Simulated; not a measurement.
Species: Po3+. Configuration: [Xe] 4f14 5d8 6s2 6p1 7s2 (not the ground configuration). Method: Dirac Kohn-Sham, BP86, spin-unpolarised, spherical densities, point nucleus; open shells fill j = l - 1/2 first; computed with a radial shooting solver on a logarithmic mesh with Libxc functionals.

Normalised radial functions P(r) = r R(r) (large component), r in bohr:

```
   r/bohr * 5p3/2, o 5d5/2, + 6s1/2 (the largest magnitude, 1.21, reaches the edge; | marks zero, & curves that meet)
0.0005996                             &+
0.0007037                             &+
0.0008192                             &+
0.0009613                             &+
 0.001119                             &+
 0.001313                             &+
 0.001529                             &+
 0.001794                             & +
 0.002089                             & +
 0.002451                             & +
 0.002854                             & +
 0.003349                             & +
 0.003898                             o*+
 0.004575                             o*+
 0.005369                             o*+
  0.00625                             o*+
 0.007334                             o*+
 0.008538                             o &
  0.01002                             o &
  0.01166                             o +*
  0.01369                             o+  *
  0.01594                             o+  *
   0.0187                             +o   *
  0.02177                            +|o    *
  0.02555                           + |o     *
  0.02974                          +  | o    *
   0.0349                          +  | o     *
  0.04096                         +   |  o   *
  0.04768                          +  |   o *
  0.05596                          +  |   * o
  0.06514                            +|*     o
  0.07644                           * |+      o
  0.08899                       *     |  +     o
   0.1044                    *        |   +    o
   0.1216                   *         |    +  o
   0.1427                   *         |    &
   0.1661                      *      | &
   0.1949                           o&|
   0.2287                      o +    |     *
   0.2663                  o   +      |           *
   0.3125                o     +      |              *
   0.3638                 o       +   |             *
   0.4269                      o      |+     *
    0.497                          * o|     +
   0.5832               *             |      o  +
    0.679       *                     |          +   o
   0.7968  *                          |      +             o
   0.9276  *                          |+                      o
    1.089      *               +      |                       o
    1.267            * +              |                    o
    1.487          +       *          |               o
    1.745         +             *     |          o
    2.032           +              *  |      o
    2.384                +           *|   o
    2.775                    +        * o
    3.257                        +    *o
    3.792                           + &
     4.45                            +&
     5.18                             &
    6.079                             &
    7.077                             &
    8.304                             &
    9.668                             &
    11.35                             &
```

5p3/2: eigenvalue -147.41 eV, 3 radial nodes at r = 0.0698, 0.199, 0.479 bohr, <r> = 0.934 bohr, 90 % of the charge inside 1.34 bohr. 5d5/2: eigenvalue -78.066 eV, 2 radial nodes at r = 0.179, 0.505 bohr, <r> = 1.13 bohr, 90 % of the charge inside 1.67 bohr. 6s1/2: eigenvalue -54.803 eV, 5 radial nodes at r = 0.0180, 0.0727, 0.187, 0.418, 0.944 bohr, <r> = 1.80 bohr, 90 % of the charge inside 2.55 bohr.

Cost: the calculation behind this took 0.27 s of wall time on one thread of Arm Neoverse N1. The host was shared, so the time is rough.
